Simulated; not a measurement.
Program: an electronic-structure code.

Input file:

```yaml
crystal:
  periodic: [false, false, false]
  atoms:
    - { symbol: Zn, position_ang: [-0.20886, -0.193673, -0.262986] }
    - { symbol: C, position_ang: [1.131075, -1.517535, 0.200857] }
    - { symbol: O, position_ang: [-1.550213, 0.792909, -1.09448] }
    - { symbol: H, position_ang: [0.248694, 2.43741, 0.564478] }
    - { symbol: O, position_ang: [-0.368348, 1.746163, 0.870916] }
    - { symbol: H, position_ang: [1.056782, -2.422288, -0.435806] }
    - { symbol: H, position_ang: [2.152774, -1.101134, 0.08108] }
    - { symbol: H, position_ang: [1.020488, -1.831898, 1.258961] }
    - { symbol: H, position_ang: [-2.360276, 0.33368, -1.373437] }
    - { symbol: H, position_ang: [-1.122018, 1.756464, 0.190319] }
basis:
  gaussian: { orbitals: def2-SVP }
hamiltonian:
  xc: pbe
neb:
  order_check: false
  images: 0
  f_tol: 0.05
  max_iterations: 8
  climbing: false
  final_atoms:
    - { symbol: Zn, position_ang: [-1.15006343, 0.86361626, -0.34653837] }
    - { symbol: C, position_ang: [1.17670849, -0.95755319, 0.43398205] }
    - { symbol: O, position_ang: [-1.58287842, -0.42326692, -1.50431242] }
    - { symbol: H, position_ang: [0.87293302, -0.0049578, 0.91398011] }
    - { symbol: O, position_ang: [-0.69447025, 2.02783755, 0.93599401] }
    - { symbol: H, position_ang: [0.39517292, -1.31859624, -0.26423111] }
    - { symbol: H, position_ang: [2.11902135, -0.80134815, -0.12462946] }
    - { symbol: H, position_ang: [1.33547841, -1.71710676, 1.22231009] }
    - { symbol: H, position_ang: [-2.47176867, -0.3048217, -1.88657708] }
    - { symbol: H, position_ang: [-3.542e-05, 2.63629497, 0.6199242] }
  initial_path:
    images:
      - { positions_ang: [[-0.20886, -0.193673, -0.262986], [1.131075, -1.517535, 0.200857], [-1.550213, 0.792909, -1.09448], [0.248694, 2.43741, 0.564478], [-0.368348, 1.746163, 0.870916], [1.056782, -2.422288, -0.435806], [2.152774, -1.101134, 0.08108], [1.020488, -1.831898, 1.258961], [-2.360276, 0.33368, -1.373437], [-1.122018, 1.756464, 0.190319]] }
      - { positions_ang: [[-0.46625653, -0.16415588, -0.24826292], [1.09000051, -1.33031337, 0.24237138], [-1.60164709, 0.66395479, -1.29202838], [0.33213548, 1.8513025, 0.6314822], [-0.31485694, 1.64441443, 0.94143846], [0.94991238, -2.25867252, -0.31345164], [2.03451694, -0.9276532, -0.04118992], [1.13616495, -1.60375905, 1.27791896], [-2.40413035, 0.2232316, -1.59844948], [-0.75574136, 1.9017487, 0.40007335]] }
      - { positions_ang: [[-0.72365306, -0.13463877, -0.23353984], [1.04892602, -1.14309173, 0.28388576], [-1.65308118, 0.53500058, -1.48957676], [0.41557696, 1.26519501, 0.6984864], [-0.26136588, 1.54266585, 1.01196091], [0.84304276, -2.09505704, -0.19109728], [1.91625989, -0.7541724, -0.16345985], [1.2518419, -1.3756201, 1.29687692], [-2.44798469, 0.1127832, -1.82346196], [-0.38946471, 2.04703341, 0.6098277]] }
      - { positions_ang: [[-0.98104958, -0.10512165, -0.21881676], [1.00785152, -0.9558701, 0.32540014], [-1.70451527, 0.40604637, -1.68712515], [0.49901843, 0.67908751, 0.7654906], [-0.20787482, 1.44091728, 1.08248337], [0.73617315, -1.93144156, -0.06874292], [1.79800283, -0.5806916, -0.28572977], [1.36751885, -1.14748115, 1.31583487], [-2.49183904, 0.0023348, -2.04847444], [-0.02318807, 2.19231811, 0.81958205]] }
      - { positions_ang: [[-1.11550722, 0.04591967, -0.23075282], [1.01437059, -0.8758727, 0.35870372], [-1.70918176, 0.23230695, -1.74567264], [0.58819544, 0.33017783, 0.81541947], [-0.25446371, 1.4811565, 1.09178023], [0.64165756, -1.77377131, -0.04423222], [1.79318103, -0.53786505, -0.31511684], [1.41251748, -1.1310824, 1.31059903], [-2.50776656, -0.08887973, -2.12178016], [0.13709515, 2.31800825, 0.88095422]] }
      - { positions_ang: [[-1.12702596, 0.3184852, -0.269348], [1.06848323, -0.90309953, 0.38379649], [-1.66708064, 0.01378232, -1.66521923], [0.68310797, 0.21846595, 0.84827302], [-0.40113256, 1.66338352, 1.03985149], [0.55949602, -1.62204629, -0.11756518], [1.90179447, -0.62569275, -0.25162105], [1.38683779, -1.32642385, 1.28116938], [-2.49576727, -0.16086039, -2.04337913], [0.09138496, 2.42410382, 0.79394422]] }
      - { positions_ang: [[-1.13854469, 0.59105073, -0.30794318], [1.12259586, -0.93032636, 0.40888927], [-1.62497953, -0.2047423, -1.58476583], [0.77802049, 0.10675407, 0.88112656], [-0.5478014, 1.84561053, 0.98792275], [0.47733447, -1.47032126, -0.19089815], [2.01040791, -0.71352045, -0.18812526], [1.3611581, -1.52176531, 1.25173974], [-2.48376797, -0.23284104, -1.96497811], [0.04567477, 2.53019939, 0.70693421]] }
      - { positions_ang: [[-1.15006343, 0.86361626, -0.34653837], [1.17670849, -0.95755319, 0.43398205], [-1.58287842, -0.42326692, -1.50431242], [0.87293302, -0.0049578, 0.91398011], [-0.69447025, 2.02783755, 0.93599401], [0.39517292, -1.31859624, -0.26423111], [2.11902135, -0.80134815, -0.12462946], [1.33547841, -1.71710676, 1.22231009], [-2.47176867, -0.3048217, -1.88657708], [-3.542e-05, 2.63629497, 0.6199242]] }
```

Launched with:

```bash
$ dft run input.yaml --threads 2 --pin off --max-ram 3072MiB --backend cpu --events-out ev --progress --plain --runs-dir out
```

Problem. Does this input run?

Solution. The input was rejected before any iteration.

```
Error: 2 input errors — fix all and re-run
  1. invalid value for `neb.images`: must be ≥ 1; got 0
  2. invalid value for `neb.initial_path`: its number of entries is 8 where neb.images is 0 — a listed band holds both endpoints and every movable image in path order, neb.images + 2 = 2 entries, and is never re-spaced: set neb.images to 6, or list 2 entries
```

The PBE/def2-SVP path search behind this (10 atoms in its input) lasted 0.02 s of wall time on 2 threads of Intel Xeon 6975P-C (Granite Rapids). The host was shared, so the time is rough. The program was a development build.
